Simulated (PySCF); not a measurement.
Ligand exchange on a metal centre used in film growth or etching (Mo OH-CH3). Isolated molecules, 0 K electronic values unless said otherwise. One relaxed conformer stands for each flexible species; it need not be the lowest.

Computed with B3LYP-D3(BJ)/def2-TZVP // BP86-D3(BJ)/def2-SVP run with PySCF. B3LYP has the VWN-RPA correlation part, as in Gaussian. 

| species | coordination number | HOMO (eV) | mean distance from the central atom to its bonded neighbours (Å) | HOMO–LUMO gap (eV) |
|---|---|---|---|---|
| 1 of 6 OH replaced by CH3 | 6 | -7.83 | 1.970 | 4.54 |
| 3 of 6 OH replaced by CH3 | 6 | -7.13 | 2.047 | 4.23 |
| 4 of 6 OH replaced by CH3 ([Mo(OH)2(CH3)4]) | 6 | -7.14 | 2.086 | 4.70 |
| 6 of 6 OH replaced by CH3 ([Mo(CH3)6]) | 6 | -6.80 | 2.159 | 4.43 |
